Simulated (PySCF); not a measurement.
B(H)2(Me)(SH2) (CH₇BS), SMILES CB.S (of its parts, which are bonded in the computed structure), neutral, multiplicity 1.

Coordinates come from a PBE0-D3(BJ)/def2-SVP optimisation.

Computed with PBE0-D3(BJ)/def2-SVP in PySCF.

Frequencies are harmonic and unscaled.

Question: List the normal modes with their intensities. (The exact figures need the calculation; the answer reports its results.)

Answer: 
| mode | ν (cm⁻¹) | IR (km/mol) | Raman (Å⁴/amu) | depolarisation | moving atoms (share of kinetic energy) |
|---|---|---|---|---|---|
| 1 | 204 | 11.7 | 0.9 | 0.75 | H 97 % |
| 2 | 231 | 0.8 | 0.7 | 0.75 | H 87 %, B 9 % |
| 3 | 233 | 2.7 | 2.8 | 0.51 | H 37 %, C 32 %, S 19 %, B 12 % |
| 4 | 356 | 13.7 | 1.4 | 0.73 | B 55 %, S 30 %, H 14 % |
| 5 | 452 | 2.6 | 5.3 | 0.75 | H 98 % |
| 6 | 590 | 0.2 | 9.4 | 0.63 | H 86 % |
| 7 | 658 | 0.7 | 0.5 | 0.75 | H 93 % |
| 8 | 801 | 4.0 | 4.8 | 0.54 | H 69 %, C 22 % |
| 9 | 944 | 1.2 | 15.7 | 0.75 | H 81 %, B 14 % |
| 10 | 955 | 2.0 | 5.2 | 0.46 | H 45 %, B 30 %, C 25 % |
| 11 | 1040 | 2.5 | 8.1 | 0.75 | H 76 %, C 16 %, B 8 % |
| 12 | 1071 | 177.6 | 7.0 | 0.63 | H 77 %, B 19 % |
| 13 | 1152 | 13.1 | 16.7 | 0.75 | H 84 %, B 15 % |
| 14 | 1200 | 2.3 | 16.4 | 0.58 | H 95 % |
| 15 | 1314 | 20.5 | 3.3 | 0.74 | H 73 %, C 25 % |
| 16 | 1446 | 0.2 | 12.4 | 0.74 | H 96 % |
| 17 | 1447 | 7.2 | 17.8 | 0.75 | H 96 % |
| 18 | 2468 | 114.6 | 187.7 | 0.06 | H 94 % |
| 19 | 2523 | 141.2 | 115.2 | 0.75 | H 89 %, B 11 % |
| 20 | 2675 | 4.4 | 172.6 | 0.08 | H 97 % |
| 21 | 2696 | 0.3 | 96.9 | 0.75 | H 97 % |
| 22 | 3029 | 18.7 | 145.6 | 0.00 | H 97 % |
| 23 | 3113 | 33.8 | 65.0 | 0.75 | H 91 %, C 9 % |
| 24 | 3122 | 17.6 | 109.8 | 0.67 | H 91 %, C 9 % |
